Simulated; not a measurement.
Species: Np34+. Configuration: [Kr] 4d10 4f13.

All-electron calculation, scalar-relativistic Kohn-Sham, RPBE, spin-polarised, spherical densities, point nucleus; open shells are filled with parallel spins first (spin-orbit coupling, left out, can overturn this in heavy ions). Program: a radial shooting solver on a logarithmic mesh with Libxc functionals.

Energy parts (eV):
part                       energy
total                  -767441.14
kinetic                 910462.60
electron-nucleus      -1883466.39
Hartree                 217543.36
exchange-correlation    -11980.70

Orbitals (lengths in bohr, moments of r in powers of bohr):
\begin{tabular}{lrrr}
orbital & occ. & eigenvalue (eV) & <1/r> \\ \hline
1s down & 1 & -120336.8 & 125.6 \\
1s up & 1 & -120336.8 & 125.6 \\
2s up & 1 & -23472.16 & 29.58 \\
2s down & 1 & -23472.11 & 29.58 \\
2p up & 3 & -19597.62 & 24.50 \\
2p down & 3 & -19597.58 & 24.50 \\
3s up & 1 & -6730.989 & 10.91 \\
3s down & 1 & -6729.730 & 10.91 \\
3p up & 3 & -5657.569 & 9.482 \\
3p down & 3 & -5656.223 & 9.484 \\
3d up & 5 & -4750.302 & 8.789 \\
3d down & 5 & -4749.263 & 8.790 \\
4s up & 1 & -2470.234 & 4.824 \\
4s down & 1 & -2468.363 & 4.823 \\
4p up & 3 & -2113.372 & 4.253 \\
4p down & 3 & -2111.635 & 4.252 \\
4d up & 5 & -1764.255 & 3.876 \\
4d down & 5 & -1762.537 & 3.875 \\
4f up & 7 & -1401.719 & 3.575 \\
4f down & 6 & -1399.754 & 3.573 \\
\end{tabular}

The highest occupied level is 4f down at -1399.8 eV. Summed over all electrons, <r^2> = 4.362 bohr^2, which gives a Langevin (diamagnetic) susceptibility term of -3.45 x 10^-6 cm^3/mol.

Timing: the run behind this took 0.18 s on one thread (processor not recorded).
